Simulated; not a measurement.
All-electron atom: Ru31+ in [Ne] 3s2 3p1 (the NIST ground configuration). Calculated with a radial shooting solver on a logarithmic mesh with Libxc functionals: scalar-relativistic Kohn-Sham, r2SCAN, spin-polarised, spherical densities, finite nucleus; open shells are filled with parallel spins first (spin-orbit coupling, left out, can overturn this in heavy ions); meta-GGA in the generalised Kohn-Sham scheme; Fermi nuclear charge, rms radius 4.4809 fm.

Normalised radial functions P(r) = r R(r), r in bohr:

r         2p down    3s up
0.001967   0.0114   0.1989
0.002461   0.0171   0.2402
0.003055   0.0251   0.2866
0.003791   0.0370   0.3395
0.004743   0.0552   0.4009
0.005886   0.0810   0.4651
0.007306   0.1185   0.5316
0.00914    0.1747   0.5981
0.01134    0.2521   0.6526
0.01408    0.3603   0.6872
0.01761    0.5148   0.6873
0.02186    0.7143   0.6355
0.02713    0.9712   0.5146
0.03394    1.2998   0.3008
0.04212    1.6673   0.0059
0.05228    2.0572  -0.3576
0.06541    2.4312  -0.7509
0.08118    2.6893  -1.0514
0.1007     2.7657  -1.1519
0.126      2.5903  -0.9235
0.1564     2.1735  -0.3389
0.1942     1.5923   0.5062
0.2429     0.9660   1.3868
0.3015     0.4836   1.8986
0.3741     0.1891   1.8689
0.4681     0.0513   1.3545
0.5809     0.0098   0.7261
0.721      0.0012   0.2734
0.902      0.0001   0.0637
1.119      0.0000   0.0093

2p down: eigenvalue -4451.7 eV, 0 radial nodes, <r> = 0.125 bohr, 90 % of the charge inside 0.202 bohr. 3s up: eigenvalue -1862.3 eV, 2 radial nodes at r = 0.0423, 0.171 bohr, <r> = 0.351 bohr, 90 % of the charge inside 0.508 bohr.

Timing: the run behind this took 0.14 s of wall time on one thread (processor not recorded).
